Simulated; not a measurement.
A CCSD(T) single point on CH₆BNO (`BNCO`).

```yaml
crystal:
  periodic: [false, false, false]
  atoms:
    - {symbol: B, position_ang: [-1.087767, 0.980714, -0.543655]}
    - {symbol: N, position_ang: [-0.093618, 0.544142, 0.318993]}
    - {symbol: C, position_ang: [0.366089, -0.810080, 0.472672]}
    - {symbol: O, position_ang: [1.704825, -0.973934, 0.088670]}
    - {symbol: H, position_ang: [-1.641958, 0.172661, -1.233422]}
    - {symbol: H, position_ang: [-1.361510, 2.144327, -0.576459]}
    - {symbol: H, position_ang: [0.401937, 1.203237, 0.902055]}
    - {symbol: H, position_ang: [-0.310641, -1.449787, -0.103804]}
    - {symbol: H, position_ang: [0.330560, -1.113498, 1.521902]}
    - {symbol: H, position_ang: [1.775185, -0.748883, -0.843953]}
basis:
  gaussian: {orbitals: def2-TZVPP}
correlation: {method: ccsd_t}
output: {orbitals: {seedname: orbitals}}
```

```sh
$ dft run in.yaml --threads 2 --pin off --events-out ev --progress --plain --max-ram 4352MiB
```

Output of the program, abridged:

```
Functional definition: HF
1245 factors; integrals over basis functions are off by at most 9.2e-4 eV
mean field evaluation 1: about -5315.5544 eV, gradient 3.9e1 eV
mean field evaluation 2: about -5315.5575 eV, gradient 3.9e1 eV
mean field evaluation 4: about -5318.8078 eV, gradient 3.7e0 eV
mean field evaluation 8: about -5318.8500 eV, gradient 1.6e-1 eV
mean field evaluation 16: about -5318.8465 eV, gradient 5.5e-1 eV
mean field -5318.85012812 eV, -195.4641369624 hartree, gradient 3.6e-6 eV, S^2 0.000000; 0 other end points of the search recorded, 0 dependent functions left out
4 core orbitals not correlated: weight in the atoms' cores, before any rotation towards them, 1.000 or more for the frozen orbitals, at most 0.000 for the correlated occupied ones
reference -5318.85012812 eV, -195.4641369624 hartree; 12, 12 occupied and 192, 192 virtual orbitals, 1245 factors
second order -19.86878912 eV of doubles, -0.00000000 eV of singles
cycle   1  -20.16644244 eV  change   -3.0e-1 eV  update   9.0e-2
cycle   2  -20.64186183 eV  change   -4.8e-1 eV  update   2.6e-2
cycle   3  -20.74094053 eV  change   -9.9e-2 eV  update   1.4e-2
cycle   4  -20.72961040 eV  change    1.1e-2 eV  update   4.1e-3
cycle   5  -20.72913907 eV  change    4.7e-4 eV  update   2.2e-3
cycle   6  -20.73001069 eV  change   -8.7e-4 eV  update   6.9e-4
cycle   7  -20.72958714 eV  change    4.2e-4 eV  update   2.4e-4
cycle   8  -20.72947511 eV  change    1.1e-4 eV  update   6.8e-5
cycle   9  -20.72948664 eV  change   -1.2e-5 eV  update   2.7e-5
perturbative correction -0.77490447 eV, -0.0284772139 hartree
Total energy: -5340.35451923 eV, -196.2544087593 hartree
```

Run time 78 s (2 threads of an Arm Neoverse V1 on a shared host); peak host memory 3 GiB.

MP2 recovers 92.4 % of the CCSD(T) correlation energy and the triples give 3.6 %; T1 = 0.0122.
